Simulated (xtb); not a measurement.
xtb input:

```bash
xtb mol.xyz --gfn 2 --ohess tight --chrg 1 --uhf 0
```
mol.xyz:
```
5

Si     2.19487301    -0.00327725    -0.07358180
Si    -0.21295803    -0.00711417    -0.00887256
H     -0.64449954     1.36916043    -0.27627650
H     -0.60970845    -0.43612877     1.38200234
H     -0.65302026    -0.91660878    -1.00605043
```

**Question.** What final total energy does it print?

**Answer.** -4.49531 Eh (GFN2-xTB).
